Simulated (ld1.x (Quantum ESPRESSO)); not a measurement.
# Building the TM potential for Co (Z = 27) (LDA (PZ), scalar-relativistic).

ld1.x (Quantum ESPRESSO) 7.5 was run on this input:

```
&input
   title='Co', zed=27., rel=1, dft='PZ', iswitch=3,
   config='[Ar] 3d7 4s2 4p0',
   nld=3, rlderiv=3.80, eminld=-3.0, emaxld=5.0, deld=0.02
 /
 &inputp
   pseudotype=2, tm=.true., lloc=2,
   nlcc=.true., new_core_ps=.true., rcore=0.65,
   file_pseudopw='Co.UPF', file_wfcaegen='ae.wfc', file_wfcncgen='nc.wfc', file_beta='beta', file_chi='chi'
 /
3
4S  1  0   2.00   0.00  2.00  2.00  0.0
4P  2  1   0.00   0.00  3.50  3.50  0.0
3D  3  2   7.00   0.00  1.00  1.00  0.0
 &test
   configts(1)='3d7 4s2 4p0'
 /
```

Command:

```bash
ld1.x < Co.in > Co.out
```

Output (shortened: banner, matrices, multipoles, cross overlaps and the repeated all-electron block are left out):

```
Program LD1 v.7.5
     --------------------------- All-electron run ----------------------------

     Co
     scalar relativistic calculation

     atomic number is 27.00
     dft =PZ   lsd =0 sic =0 latt =0  beta=0.20 tr2=1.0E-14
     Exchange-correlation= PZ
                           (   1   1   0   0   0   0   0)
     mesh =1193 r(mesh) =  99.89935 a.u. xmin = -7.00 dx = 0.01250
     1 Ry =  13.60569312 eV, c = 137.03599908

     n l     nl                  e(Ry)          e(Ha)          e(eV)
     1 0     1S 1( 2.00)      -556.8808      -278.4404     -7576.7497
     2 0     2S 1( 2.00)       -65.9353       -32.9676      -897.0949
     2 1     2P 1( 6.00)       -56.5540       -28.2770      -769.4561
     3 0     3S 1( 2.00)        -7.4873        -3.7436      -101.8698
     3 1     3P 1( 6.00)        -4.8151        -2.4075       -65.5123
     3 2     3D 1( 7.00)        -0.6217        -0.3109        -8.4589
     4 0     4S 1( 2.00)        -0.4175        -0.2087        -5.6803
     4 1     4P 1( 0.00)        -0.1022        -0.0511        -1.3908

     final scf error:  4.4E-15 reached in  25 iterations

     Etot =   -2781.547307 Ry,   -1390.773653 Ha,  -37844.879062 eV

     Ekin =    2816.209536 Ry,    1408.104768 Ha,   38316.482721 eV
     Encl =   -6668.364810 Ry,   -3334.182405 Ha,  -90727.725233 eV
     Eh   =    1184.397073 Ry,     592.198537 Ha,   16114.543115 eV
     Exc  =    -113.789107 Ry,     -56.894553 Ha,   -1548.179664 eV

     normalization and overlap integrals

     s(1S/1S) =  1.000000  <r> =   0.0563  <r2> =    0.0043  r(max) =   0.0370
     s(2S/2S) =  1.000000  <r> =   0.2560  <r2> =    0.0774  r(max) =   0.2131
     s(2P/2P) =  1.000000  <r> =   0.2252  <r2> =    0.0623  r(max) =   0.1723
     s(3S/3S) =  1.000000  <r> =   0.7752  <r2> =    0.6947  r(max) =   0.6731
     s(3P/3P) =  1.000000  <r> =   0.8170  <r2> =    0.7891  r(max) =   0.6816
     s(3D/3D) =  1.000000  <r> =   1.0712  <r2> =    1.5565  r(max) =   0.6648
     s(4S/4S) =  1.000000  <r> =   2.8687  <r2> =    9.6029  r(max) =   2.2914
     s(4P/4P) =  1.000000  <r> =   4.2636  <r2> =   21.9500  r(max) =   3.2113

     ------------------------ End of All-electron run ------------------------

     --------------------- Generating NC pseudopotential ---------------------

      Generating local pot.: lloc=2, matching radius rcloc =   1.0000

      Computing core charge for nlcc:

       r > 0.66 : true rho core
      Core charge pseudized with two Bessel functions
      Integrated core pseudo-charge :   9.06

      Wfc   4S  rcut= 2.022  Using Troullier-Martins method

      Wfc   4P  rcut= 3.505  Using Troullier-Martins method

     ------------------- End of pseudopotential generation -------------------

     Computing logarithmic derivative in   3.80164
     Computing logarithmic derivative in   3.80164
     Computing the partial wave expansion
     R is outside the sphere for l=    0 j= 0.00
     R is outside the sphere for l=    1 j= 0.00
       no projector for channel:   2

     ---------------------- Testing the pseudopotential ----------------------

     Co
     scalar relativistic calculation

     atomic number is 27.00   valence charge is  9.00
     dft =PZ   lsd =0 sic =0 latt =0  beta=0.20 tr2=1.0E-14
     mesh =1193 r(mesh) =  99.89935 xmin = -7.00 dx = 0.01250

     n l     nl             e AE (Ry)        e PS (Ry)    De AE-PS (Ry)
     3 2     3D   1( 7.00)       -0.62172       -0.62171       -0.00001
     1 0     4S   1( 2.00)       -0.41749       -0.41749        0.00000
     2 1     4P   1( 0.00)       -0.10222       -0.10222        0.00000

     eps = 5.6E-15  iter = 13

     Etot =   -2781.547307 Ry,   -1390.773653 Ha,  -37844.879062 eV
     Etotps =   -75.541461 Ry,     -37.770730 Ha,   -1027.793930 eV

     Ekin =     101.936948 Ry,      50.968474 Ha,    1386.922832 eV
     Encl =    -201.507036 Ry,    -100.753518 Ha,   -2741.642898 eV
     Ehrt =      55.261317 Ry,      27.630659 Ha,     751.868522 eV
     Ecxc =     -32.150093 Ry,     -16.075047 Ha,    -437.424306 eV
     (Ecc =     -16.542181 Ry,      -8.271090 Ha,    -225.067833 eV)
     Epseu=       0.917404 Ry,       0.458702 Ha,      12.481919 eV

     ---------------------- End of pseudopotential test ----------------------
```

Note: ghost states, extra bound levels that the all-electron valence spectrum of the same l lacks: s at -443.0 eV, p at -179.7 eV. A true bound ghost makes a file unfit for plane-wave use.

Generation and configuration tests took about 3.5 s on one core of a shared server CPU.
